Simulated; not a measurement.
Values are calculated unless marked as measured or tabulated.
The tellurium ion Te+, 51 electrons, occupied as [Kr] 4d10 5s2 5p3.

Code: a radial shooting solver on a logarithmic mesh with Libxc functionals. Model: scalar-relativistic Kohn-Sham, PBE, spin-polarised, spherical densities, point nucleus; open shells are filled with parallel spins first (spin-orbit coupling, left out, can overturn this in heavy ions).

Energy parts (hartree):
total: -6794.18709
kinetic: 7118.81429
electron-nucleus: -16419.25899
Hartree: 2681.58523
exchange-correlation: -175.32761

Orbitals (lengths in bohr, moments of r in powers of bohr; r(max) is where P^2 peaks):
| orbital | occ. | eigenvalue (hartree) | <r> | r(max) | <1/r> |
|---|---|---|---|---|---|
| 1s up | 1 | -1162.685 | 0.02781 | 0.01794 | 55.58 |
| 1s down | 1 | -1162.681 | 0.02781 | 0.01794 | 55.58 |
| 2s up | 1 | -178.5733 | 0.1198 | 0.1013 | 12.72 |
| 2s down | 1 | -178.5721 | 0.1198 | 0.1013 | 12.72 |
| 2p up | 3 | -160.3336 | 0.1048 | 0.08123 | 12.18 |
| 2p down | 3 | -160.3311 | 0.1048 | 0.08123 | 12.18 |
| 3s up | 1 | -35.79868 | 0.3221 | 0.2926 | 4.545 |
| 3s down | 1 | -35.79595 | 0.3221 | 0.2926 | 4.545 |
| 3p up | 3 | -29.87027 | 0.3202 | 0.2863 | 4.323 |
| 3p down | 3 | -29.86713 | 0.3202 | 0.2863 | 4.323 |
| 3d up | 5 | -20.90850 | 0.2968 | 0.2379 | 4.088 |
| 3d down | 5 | -20.90554 | 0.2968 | 0.2379 | 4.088 |
| 4s up | 1 | -6.36909 | 0.7646 | 0.7010 | 1.822 |
| 4s down | 1 | -6.36236 | 0.7645 | 0.7011 | 1.822 |
| 4p up | 3 | -4.53245 | 0.8213 | 0.7379 | 1.663 |
| 4p down | 3 | -4.52534 | 0.8206 | 0.7382 | 1.664 |
| 4d up | 5 | -1.86053 | 0.9737 | 0.8109 | 1.366 |
| 4d down | 5 | -1.84770 | 0.9670 | 0.8107 | 1.373 |
| 5s up | 1 | -0.89136 | 2.036 | 1.789 | 0.6350 |
| 5s down | 1 | -0.81092 | 2.023 | 1.761 | 0.6438 |
| 5p up | 3 | -0.53401 | 2.462 | 2.111 | 0.5185 |
| 5p down | 0 | -0.44946 | 2.499 | 2.094 | 0.5149 |

The highest occupied level is 5p up at -14.531 eV. The density falls to 0.001 e/bohr^3 at r = 4.22 bohr.

Timing: the calculation behind this took 0.31 s of wall time on one thread (processor not recorded).
